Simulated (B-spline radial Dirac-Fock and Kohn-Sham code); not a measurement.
These are calculated numbers from a B-spline atomic structure program; the model is multi-electron Dirac-Fock with separately optimised hole states, Breit and Lamb-shift corrections added in first order. Free atoms and ions in their tabulated ground configurations, energies from the vacuum level.

Q: Order these levels by binding energy, lowest first.
A. In⁶⁺ 3p1/2
B. Ag⁵⁺ 3d3/2
C. Ru⁴⁺ 3s
D. Rb⁶⁺ 3s
E. Pd⁺ 3p3/2
F. Rn⁴⁺ 4d3/2

A: D (425.3 eV), B (464.7 eV), E (553.1 eV), F (617.8 eV), C (654.2 eV), A (812.1 eV).

Q: Order these levels by binding energy, lowest first.
A. Cr⁺ 3p3/2
B. Ir²⁺ 5s
C. Ti²⁺ 3s
D. Ba 4d5/2
E. Nb³⁺ 4s
F. Ge 3p3/2

A: A (59.90 eV), C (92.33 eV), D (98.02 eV), E (101.8 eV), B (129.3 eV), F (132.5 eV).

Q: Order these levels by binding energy, lowest first.
A. Pr²⁺ 3d5/2
B. Ag⁷⁺ 3p3/2
C. Ti⁶⁺ 2p1/2
D. Rf⁺ 5p1/2
E. Ni 2p1/2
F. Am⁵⁺ 4f7/2

A: D (467.8 eV), F (521.9 eV), C (589.8 eV), B (712.8 eV), E (886.2 eV), A (947.3 eV).

Q: Order these levels by binding energy, lowest first.
A. Yb 5p1/2
B. W 5p1/2
C. Es⁴⁺ 6p3/2
D. Ho²⁺ 5p1/2
E. I²⁺ 5s
F. Cr 3p1/2

A: A (35.86 eV), E (40.82 eV), D (48.41 eV), F (52.51 eV), B (56.54 eV), C (68.29 eV).
